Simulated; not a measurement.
Fr+, configuration [Rn].

Calculated with a radial shooting solver on a logarithmic mesh with Libxc functionals: scalar-relativistic Kohn-Sham, r2SCAN, spin-polarised, spherical densities, finite nucleus; meta-GGA in the generalised Kohn-Sham scheme; Fermi nuclear charge, rms radius 5.6951 fm.

Energy parts (eV):
part                       energy
total                  -659907.95
kinetic                 759144.99
electron-nucleus      -1656597.03
Hartree                 249197.95
exchange-correlation    -11653.86

Orbitals (lengths in bohr, moments of r in powers of bohr; r(90%) holds 90 % of the orbital's charge):
| orbital | occ. | eigenvalue (eV) | <1/r> | r(90%) | <r> |
|---|---|---|---|---|---|
| 1s | 2 | -101433.5 | 111.3 | 0.0273 | 0.01480 |
| 2s | 2 | -18594.61 | 26.23 | 0.0970 | 0.06221 |
| 2p | 6 | -15722.12 | 22.50 | 0.0935 | 0.05719 |
| 3s | 2 | -4604.239 | 9.713 | 0.235 | 0.1604 |
| 3p | 6 | -3791.462 | 8.648 | 0.245 | 0.1634 |
| 3d | 10 | -3022.160 | 8.063 | 0.230 | 0.1484 |
| 4s | 2 | -1125.938 | 4.206 | 0.501 | 0.3501 |
| 4p | 6 | -858.8572 | 3.750 | 0.541 | 0.3747 |
| 4d | 10 | -567.5876 | 3.381 | 0.580 | 0.3912 |
| 4f | 14 | -251.9809 | 3.017 | 0.621 | 0.3973 |
| 5s | 2 | -230.7000 | 1.832 | 1.06 | 0.7520 |
| 5p | 6 | -151.9516 | 1.585 | 1.21 | 0.8484 |
| 5d | 10 | -64.1520 | 1.272 | 1.52 | 1.034 |
| 6s | 2 | -34.4698 | 0.7331 | 2.55 | 1.774 |
| 6p | 6 | -17.8159 | 0.5721 | 3.25 | 2.229 |

The highest occupied level is 6p at -17.816 eV. The electron density at the nucleus is 4.457e+06 e/bohr^3 (large components only).

Time and hardware: the run behind this took 0.28 s on one thread of Arm Neoverse V1. The host was shared with other jobs, which can slow a run.
